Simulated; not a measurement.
Reactions of `CBCS`.

Computed with an electronic-structure code on PBE0-D4/def2-TZVP structures; ΔE is electronic, products minus reactants. CCSD(T)/CBS adds triple-zeta CCSD(T) − MP2 to the extrapolated MP2 energy (def2 sets, frozen cores). This one scheme is used for every species. Functionals use def2-TZVPP. B3LYP here is the variant with VWN-RPA as its local correlation; programs differ in this. def2 core potentials past Kr. For Cd, Ga, Ge, I outer-core shells are correlated without core-valence functions, which leaves a few kJ/mol of doubt a bond. Scalar relativity is left out up to krypton. One conformer a species, not always the lowest. Close contacts that the SMILES don't draw, and that count in the energies: S···B 2.15 Å in `CBCS`.

| reaction | CCSD(T)/CBS(def2) (kJ/mol) |
| --- | --- |
| `CBCS` + `[OH][Cd][Cl]` → `C[O][Cd][Cl]` + `BCS` | ? |
| `CBCS` + H₂S → `CBS` + CH₃SH | -72 |
| `CBCS` + `F[SiH]1CN1` → `F[SiH]1CN1CS` + `BC` | 75 |
| `CBCS` + `[SH][GeH3]` → `CB[S][GeH3]` + CH₃SH | -72 |
| `CBCS` + HI → `CBI` + CH₃SH | -57 |
| `CBCS` + `N[SiH](O)O` → `CN[SiH](O)O` + `BCS` | 115 |
| `CBCS` + `[GaH3]` → `C[BH][GaH2]` + CH₃SH | ? |
| `CBCS` + CH₃NH₂ → `CNCS` + `BC` | 91 |
| `CBCS` + BH₃ → `BCBC` + H₂S | ? |
| `CBCS` + `FCS` → `CBSCF` + CH₃SH | -74 |

(1) Fill in the missing values. (An estimate is asked.)

Largest T1 diagnostic: 0.016, for `C[O][Cd][Cl]`.

Results:

(1) Computed: `CBCS` + `[OH][Cd][Cl]` → `C[O][Cd][Cl]` + `BCS`: +142.4 kJ/mol; `CBCS` + `[GaH3]` → `C[BH][GaH2]` + CH₃SH: +36.8 kJ/mol; `CBCS` + BH₃ → `BCBC` + H₂S: -60.9 kJ/mol.

Wall times of runs on species here (2 to 12 atoms): PBE0-D4/def2-TZVPP single point (24 runs), 0.25 to 6.5 s each on 2 to 4 threads, plus one NVIDIA H100 GPU for one of the runs; PBE0-D4/def2-TZVP vibrational analysis (20 runs), 2.9 s to 3.7 min each on 2 to 4 threads. They ran on various AMD EPYC, Arm Neoverse and Intel Xeon processors (where recorded). Some hosts and some GPUs were shared, and the program was a development build.
